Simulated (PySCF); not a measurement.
Deuteron quadrupole couplings in `C=CC(=C)C(=C)/C=C\F`

Compound: C₈H₉F.
Cartesian coordinates in Å at the GFN2-xTB level; atoms count from 1:
```xyz
18
C8H9F angstrom
C     -1.3468   -0.4117    1.8891
C     -1.6603   -0.2166    0.6137
C     -0.7098   -0.2029   -0.4883
C     -1.0992    0.0137   -1.7443
C      0.7233   -0.4578   -0.1853
C      1.1481   -1.6912    0.0915
C      1.6541    0.6591   -0.2067
C      1.3618    1.9529   -0.2813
F      0.1167    2.4454   -0.3498
H     -2.0965   -0.4051    2.6616
H     -0.3316   -0.5834    2.2073
H     -2.6895   -0.0396    0.3296
H     -0.3969    0.0310   -2.5606
H     -2.1322    0.1886   -1.9925
H      2.1830   -1.9030    0.3029
H      0.4669   -2.5239    0.1186
H      2.7023    0.4064   -0.1333
H      2.0978    2.7444   -0.2839
```

Level: PBE0/pcSseg-1 (PySCF, non-relativistic); Q(2H) = 0.00286 b; rigid geometry, the same for H and D, with no vibrational averaging.

Task: Rank these positions by the coupling χzz of a deuteron there, largest first.
A. H18 (vinylic hydrogen)
B. H15 (vinylic hydrogen)
C. H17 (vinylic hydrogen)

Result: B (226 kHz), C (219 kHz), A (214 kHz).

Task: Tabulate Vzz, the asymmetry η and χzz = 234.96 MHz × Q × Vzz for every hydrogen position.

Result: 
| atom | bonded to | bond length (Å) | Vzz (au) | η | χzz (kHz) |
| --- | --- | --- | --- | --- | --- |
| H10 | C1 | 1.077 | 0.3384 | 0.05 | 227 |
| H11 | C1 | 1.078 | 0.3321 | 0.05 | 223 |
| H12 | C2 | 1.082 | 0.3226 | 0.07 | 217 |
| H13 | C4 | 1.077 | 0.3357 | 0.06 | 226 |
| H14 | C4 | 1.077 | 0.3378 | 0.06 | 227 |
| H15 | C6 | 1.077 | 0.3364 | 0.06 | 226 |
| H16 | C6 | 1.076 | 0.3367 | 0.05 | 226 |
| H17 | C7 | 1.081 | 0.3257 | 0.10 | 219 |
| H18 | C8 | 1.081 | 0.3187 | 0.11 | 214 |

Task: A static deuteron (I = 1) shows a doublet split by (3/2)χ, (3/4)χ(1 + η) and (3/4)χ(1 − η) with the field along z, y and x of the gradient. What are these for H15?

Result: With |χ| = 226.0 kHz and η = 0.060: 339, 180 and 159 kHz, to first order and without motion.

Geometry: GFN2-xTB, one conformer, isolated molecule. GFN2-xTB bond lengths can be off by several hundredths of an ångström, more for odd bonds, and the gradients follow them. With so small a basis the couplings can be 20 % off.

Cost: the PBE0/pcSseg-1 NMR shielding run behind this (18 atoms in its input) took 87 s (wall time) on one thread of Intel Xeon at 2.5 GHz, with a peak memory of 0.87 GiB. The host was shared with other jobs, which can slow a run.
